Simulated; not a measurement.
Gas-phase electronic energies from the program, PBE0-D4/def2-TZVP geometries. CCSD(T)/CBS adds triple-zeta CCSD(T) − MP2 to the extrapolated MP2 energy (def2 sets, frozen cores). Double bonds are as drawn, so ΔE can hold a change between cis and trans. DFT in def2-TZVPP. B3LYP here is the variant with VWN-RPA as its local correlation; programs differ in this. One conformer a species, not always the lowest.

Consider the formal exchange of groups at the Si–C bond: `N/C([SiH3])=C\O` + `ClC1=C[SiH2]1` → `[SiH3]C1=C[SiH2]1` + `N/C(Cl)=C\O`.

`N/C([SiH3])=C\O`:

Z-matrix (Å, degrees):
```
Si
C 1 1.848
H 1 1.491 2 111.0
H 1 1.488 2 109.8 3 -120.9
H 1 1.491 2 111.0 3 118.3
C 2 1.343 1 122.7 3 120.9
N 2 1.446 1 123.1 3 -59.1
O 6 1.334 2 122.8 1 180.0
H 6 1.084 2 123.4 1 0.0
H 7 1.013 2 111.7 1 60.0
H 7 1.013 2 111.7 1 -60.0
H 8 0.979 6 103.8 2 -0.0
```

`ClC1=C[SiH2]1`:

Cartesian coordinates in Å:
```
Cl -2.325 1.022 -0.573
C -0.822 0.310 -0.220
C -0.265 -0.879 -0.412
Si 0.857 0.274 0.438
H -0.549 -1.824 -0.855
H 1.119 0.172 1.893
H 1.984 0.926 -0.271
```

`[SiH3]C1=C[SiH2]1`:

Cartesian coordinates in Å:
```
Si 0.860 0.406 -1.488
C -0.066 0.076 0.073
C -0.809 0.731 0.970
Si -0.666 -1.006 1.419
H 0.760 1.836 -1.886
H 2.290 0.051 -1.290
H 0.305 -0.444 -2.573
H -1.137 1.758 1.080
H 0.243 -1.451 2.501
H -1.780 -1.956 1.195
```

`N/C(Cl)=C\O`:

Cartesian coordinates in Å:
```
N 0.858 0.781 -0.389
C 0.259 -0.134 0.489
Cl 1.054 -0.542 1.987
C -0.912 -0.688 0.180
O -1.568 -0.410 -0.958
H 1.759 0.464 -0.725
H 0.977 1.697 0.026
H -1.416 -1.398 0.821
H -1.012 0.231 -1.432
```

```json
{"level": "B3LYP", "ΔE (eV)": "-0.11"}
{"level": "SCS-MP2/def2-QZVPP", "ΔE (eV)": "-0.12"}
```

(1) What does CCSD(T)/CBS give? (Best estimate.)

Largest T1 diagnostic among the species: 0.013.

Results:

(1) Computed: -0.13 eV. The listed levels differ from it by 0.02, 0.01 eV.

In def2-TZVPP, CCSD(T) changes the Hartree–Fock value by +0.05 eV (the triples alone add +0.01 eV) and MP2 changes it by +0.07 eV.

CCSD(T)/CBS has its own doubt, a few kJ/mol and more with outer-core shells, so smaller differences from it don't rank the levels.

Wall-clock times of runs on species here (7 to 12 atoms): PBE0-D4/def2-TZVPP single point (4 runs), 2.6 to 4.3 s each on 2 to 4 threads; MP2/def2-QZVPP single point (4 runs), 14 to 30 s each on 2 to 4 threads; PBE0-D4/def2-TZVP relaxation (4 runs), 21 to 74 s each on 2 to 4 threads; CCSD(T)/def2-TZVPP single point (4 runs), 40 s to 3.2 min each on 2 to 4 threads; PBE0-D4/def2-TZVP vibrational analysis (3 runs), 88 s to 3.1 min each on 2 threads. They ran on Arm Neoverse V1 or Arm Neoverse V2. The hosts were shared, so the times are rough. The program was a development build.
